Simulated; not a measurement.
Species: C$_{6}$H$_{4}$F$_{4}$Si$_{2}$, SMILES `F[Si]1(F)C=CC2=C1C=C[Si]2(F)F` (charge 0, multiplicity 1).

Give a relaxed geometry from PBE-D3(BJ)/def2-SVP.

the end point of this relaxation (outside a Z-matrix the atoms follow the SMILES, hydrogens last).
Z-matrix (Å, degrees):
```
C
C 1 1.3784
C 1 1.4837 2 117.78
C 3 1.3626 1 117.39 2 -0.01
H 4 1.0984 3 123.07 1 -179.99
H 3 1.1031 4 123.19 5 -0.01
C 2 1.4837 1 117.78 3 180.00
C 7 1.3626 2 117.39 1 0.01
H 8 1.0984 7 123.07 2 179.99
H 7 1.1031 8 123.19 9 -0.02
Si 8 1.8667 9 131.24 7 179.99
F 11 1.6303 8 114.69 9 61.15
F 11 1.6303 12 105.45 1 -125.43
Si 4 1.8667 5 131.24 3 -180.00
F 14 1.6303 4 114.69 5 -61.14
F 14 1.6303 15 105.45 2 125.43
```
